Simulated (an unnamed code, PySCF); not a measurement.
Gas-phase reaction R1 + R2 → P1, each structure at its B3LYP-D3(BJ)/def2-SVP stationary point, reached from a drawn start (curvature not checked).
R1, H9NSi3 (SMILES [SiH3]N([SiH3])[SiH3]) (charge 0, multiplicity 1):
```xyz
13

Si     0.2938     1.6702     0.4733
N      0.0162     0.0212    -0.0841
Si    -1.6226    -0.5154    -0.4488
Si     1.3318    -1.1509    -0.0400
H     -0.6802     2.5770    -0.1965
H      0.1193     1.8098     1.9510
H      1.6883     2.0675     0.1313
H     -2.3896     0.6274    -1.0192
H     -1.5575    -1.6344    -1.4302
H     -2.3466    -1.0022     0.7646
H      1.4550    -1.8202     1.2906
H      1.0779    -2.2012    -1.0656
H      2.6143    -0.4489    -0.3265
```
P1, H12N2Si3 (SMILES N.[SiH3]N([SiH3])[SiH3]) (charge 0, multiplicity 1):
```json
[
 {"atom": "Si", "x (Å)": "0.0510", "y (Å)": "0.6406", "z (Å)": "0.2042"},
 {"atom": "N", "x (Å)": "-0.1701", "y (Å)": "-1.0470", "z (Å)": "-0.3513"},
 {"atom": "Si", "x (Å)": "-1.7509", "y (Å)": "-1.6050", "z (Å)": "-0.8467"},
 {"atom": "Si", "x (Å)": "1.2054", "y (Å)": "-2.1247", "z (Å)": "-0.3956"},
 {"atom": "H", "x (Å)": "-0.3406", "y (Å)": "1.5239", "z (Å)": "-0.9270"},
 {"atom": "H", "x (Å)": "-0.8320", "y (Å)": "0.8255", "z (Å)": "1.3871"},
 {"atom": "H", "x (Å)": "1.5026", "y (Å)": "0.6903", "z (Å)": "0.5270"},
 {"atom": "H", "x (Å)": "-2.7036", "y (Å)": "-0.4649", "z (Å)": "-0.6941"},
 {"atom": "H", "x (Å)": "-1.7754", "y (Å)": "-2.0542", "z (Å)": "-2.2720"},
 {"atom": "H", "x (Å)": "-2.2392", "y (Å)": "-2.7448", "z (Å)": "-0.0123"},
 {"atom": "H", "x (Å)": "1.8167", "y (Å)": "-2.3163", "z (Å)": "0.9547"},
 {"atom": "H", "x (Å)": "0.7386", "y (Å)": "-3.4527", "z (Å)": "-0.8962"},
 {"atom": "H", "x (Å)": "2.2826", "y (Å)": "-1.6283", "z (Å)": "-1.3050"},
 {"atom": "N", "x (Å)": "0.5086", "y (Å)": "3.1691", "z (Å)": "1.0657"},
 {"atom": "H", "x (Å)": "-0.3459", "y (Å)": "3.7287", "z (Å)": "1.0508"},
 {"atom": "H", "x (Å)": "0.8612", "y (Å)": "3.1986", "z (Å)": "2.0240"},
 {"atom": "H", "x (Å)": "1.1912", "y (Å)": "3.6613", "z (Å)": "0.4868"}
]
```
R2: NH3 (SMILES N), charge 0, multiplicity 1.

```
level                     reaction energy (kJ/mol)
------------------------  ------------------------
HF/aug-cc-pV(D+d)Z                            -6.9
HF/aug-cc-pV(T+d)Z                            -4.1
SVWN5/def2-TZVPPD                            -36.1
PBE/def2-TZVPPD                              -16.9
PBE-D4/def2-TZVPPD                           -22.5
r2SCAN-D4/def2-TZVPPD                        -22.2
B3LYP-D3(BJ)/def2-TZVPPD                     -19.7
PBE0/def2-TZVPPD                             -17.5
PBE0-D3(BJ)/def2-TZVPPD                      -23.0
PBE0-D4/def2-TZVPPD                          -22.4
M06-2X/def2-TZVPPD                           -21.7
SCS-MP2/aug-cc-pV(D+d)Z                      -19.6
SCS-MP2/aug-cc-pV(T+d)Z                      -17.3
CCSD(T)/aug-cc-pV(D+d)Z                      -22.0
```

P less R. No zero-point or thermal terms. One arrangement of each flexible species, with no search for the lowest. No counterpoise correction.

Correlated levels freeze the cores.

The values were computed with the unnamed code (Gaussian basis) for Hartree–Fock, density functionals and correlated methods; PySCF for M06-2X and the D3/D4 terms. Each number belongs to the level named beside it.

The unnamed code is a first-principles code.
